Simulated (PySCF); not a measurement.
N2O, triplet, geometry from GFN2-xTB (a higher spin typed on purpose: for a closed-shell molecule this is an excited state). Base run: BLYP/STO-3G (PySCF).

PySCF was given this input:
```python
from pyscf import gto, scf, dft

mol = gto.Mole()
mol.atom = '''
    N    -1.11207951    0.18770142   -0.08796653
    N    -0.06669695   -0.37241031    0.09662560
    O     1.03142941    0.16162027   -0.00757669
'''
mol.basis = 'sto-3g'
mol.spin = 2
mol.verbose = 4
mol.build()

mf = dft.UKS(mol)
mf.xc = 'blyp'
mf.kernel()
mf.analyze()
```

The base run was repeated with changes; each row names its change, and settings that it needs were set with it.

```
change                                           ΔE vs base (µEh)  fitting functions  dipole (D)
-----------------------------------------------  ----------------  -----------------  ----------
base                                                          0.0                  -        0.88
auxbasis = def2-universal-jkfit                             -1106                231        0.88
auxbasis = default (with mf = mf.density_fit())             -1106                231        0.88
auxbasis = cc-pvtz-ri                                        -845                243        0.88
auxbasis = even-tempered beta=1.6                            -398                216        0.88
auxbasis = cc-pvqz-jkfit                                     -190                318        0.88
auxbasis = def2-tzvp-ri                                      -941                228        0.88
auxbasis = def2-universal-jfit                              -1585                147        0.88
auxbasis = even-tempered beta=3.0                           -4555                 99        0.88
auxbasis = even-tempered beta=2.0                            -490                150        0.88
```

A fitting set is made for a task (jfit for Coulomb, jkfit for Coulomb and exchange, ri for correlation) and for a family of orbital bases.

Open shells are given as the SCF converged; they aren't shown to be the lowest states, and a large step between rows can be another state.
